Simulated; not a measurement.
The input:
Input:
```yaml
crystal:
  periodic: [false, false, false]
  atoms:
    - {symbol: Te, position_ang: [-0.00000000, -0.00000000, -1.30099916]}
    - {symbol: Te, position_ang: [0.00000000, 0.00000000, 3.38259782]}
basis:
  gaussian:
    orbitals: def2-SV_P_.json
hamiltonian:
  xc: hf
magnetization: {spin_polarized: true, initial_magnetization: 2}
```
The basis file holds def2-SV(P) in the JSON format of the Basis Set Exchange, with its effective core potential for Te. The molecule is Te2 with its bond stretched to 1.8 times the GFN2-xTB length, run unrestricted with two more up than down electrons.

Problem. What number of basis functions does HF/def2-SV(P) give?

Solution. 52

Problem. Predict the <S^2> from HF/def2-SV(P).

Solution. 3.026. A pure triplet has 2: at this stretch the lowest unrestricted solution found is broken-symmetry and strongly spin-contaminated.

Problem. What total energy does HF/def2-SV(P) give?

Solution. -533.9774 Eh

Problem. Roughly what does it cost on one core?

Solution. roughly 12 core-seconds.
